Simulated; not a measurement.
Rf11+, configuration [Rn] 5f7. All-electron calculation, non-relativistic Kohn-Sham, PBE, spin-polarised, spherical densities, point nucleus; open shells are filled with parallel spins first (spin-orbit coupling, left out, can overturn this in heavy ions); relativity is left out, which matters for an element this heavy. Program: a radial shooting solver on a logarithmic mesh with Libxc functionals.

Normalised radial functions P(r) = r R(r), r in bohr:

| r | 6p up |
|---|---|
| 0.0005558 | 0.0005 |
| 0.0007413 | 0.0008 |
| 0.0009808 | 0.0014 |
| 0.001308 | 0.0024 |
| 0.001745 | 0.0043 |
| 0.002327 | 0.0073 |
| 0.003079 | 0.0124 |
| 0.004107 | 0.0208 |
| 0.005477 | 0.0344 |
| 0.007306 | 0.0555 |
| 0.009666 | 0.0853 |
| 0.01289 | 0.1268 |
| 0.0172 | 0.1759 |
| 0.02293 | 0.2208 |
| 0.03035 | 0.2359 |
| 0.04047 | 0.1860 |
| 0.05398 | 0.0417 |
| 0.072 | -0.1697 |
| 0.09526 | -0.3190 |
| 0.1271 | -0.2366 |
| 0.1695 | 0.1200 |
| 0.226 | 0.4371 |
| 0.2991 | 0.2756 |
| 0.3989 | -0.3289 |
| 0.532 | -0.6407 |
| 0.7096 | -0.1028 |
| 0.9388 | 0.7635 |
| 1.252 | 1.1047 |
| 1.67 | 0.7318 |
| 2.228 | 0.2495 |
| 2.947 | 0.0419 |
| 3.931 | 0.0026 |

6p up: eigenvalue -192.17 eV, 4 radial nodes at r = 0.0574, 0.156, 0.344, 0.733 bohr, <r> = 1.27 bohr, 90 % of the charge inside 1.76 bohr.

The calculation behind this took 0.23 s of wall time on one thread (processor not recorded).
